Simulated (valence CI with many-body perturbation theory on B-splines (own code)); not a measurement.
## Fr²²⁺ in brief

Computed by valence CI with perturbative core correlation (CI+MBPT): five valence electrons over a frozen Dirac-Fock core [Kr] 4d10 4f14, a basis of 9 s, 9 p, 8 d, 6 f, 3 g, 1 h functions for each j, with the one-electron correlation potential Σ1, the two-electron term Σ2, the three-electron term Σ3, Breit, model QED; selected CI, second order for the rest, scaled by the run's own slope (own B-spline code, finite nucleus).

No measured spectrum was set against this ion. As an estimate, levels hold to about 250 cm⁻¹ or 0.2 % of their energy and the worst to 1 %, as in measured heavy ions of charge 2 to 7; those with d or f electrons hold less well. The list stops below the first excitations out of the core.

Levels are named by their leading jj configuration (3d3/2^4 stands for four electrons in 3d with j = 3/2), which in mixed levels can hold well under half, so a name can repeat and another be missing.

Rates and lifetimes use the calculated energies. Strong lines usually hold to 10 to 20 %, long lifetimes can be off by a factor of two.

Task: What is the ground level?

Result: (5s^2 5p1/2^2 5p3/2) J=3/2, composition 46 % 5s2.5p3 2P° + 27 % 5s2.5p3 4S° + 26 % 5s2.5p3 2D°, g = 1.372.

Task: Among levels below 99.639 eV, which E1 lines absorb most strongly from the ground level?

Result: to (5s 5p1/2^2 5p3/2^2) J=5/2 at 13.06 nm, f = 0.0358; to (5s^2 5p1/2^2 5d3/2) J=3/2 at 14.20 nm, f = 0.0189.

Task: Name the longest-lived excited levels whose lifetime is computed, and their main decay.

Result: (5s^2 5p1/2 5p3/2^2) J=5/2 at 45.040 eV lives 5.12 μs, mostly by M1 to (5s^2 5p1/2^2 5p3/2) J=3/2; (5s^2 5p1/2 5p3/2^2) J=1/2 at 48.758 eV lives 1.80 μs, mostly by M1 to (5s^2 5p1/2^2 5p3/2) J=3/2; (5s^2 5p1/2 5p3/2^2) J=3/2 at 42.106 eV lives 1.32 μs, mostly by M1 to (5s^2 5p1/2^2 5p3/2) J=3/2.

Task: What are the static dipole polarisabilities of the lowest levels?

Result: (5s^2 5p1/2^2 5p3/2) J=3/2 0.247 (tensor 0.0091); (5s^2 5p1/2 5p3/2^2) J=3/2 0.279 (tensor 0.0016) bohr³, of which the core gives 0.0476.

Task: How well does LS coupling describe the low levels?

Result: Among the lowest 7 levels the leading LS term, summed over configurations, holds 64 % on average. For single configurations the figures are 61 % in LS and 92 % in jj coupling. Terms mix most in the J = 3/2 level at 87.335 eV, where the leading one holds 38 %.

The calculation behind this took 1.7 min of wall time on one thread of Arm Neoverse V2. The host was shared with other jobs.
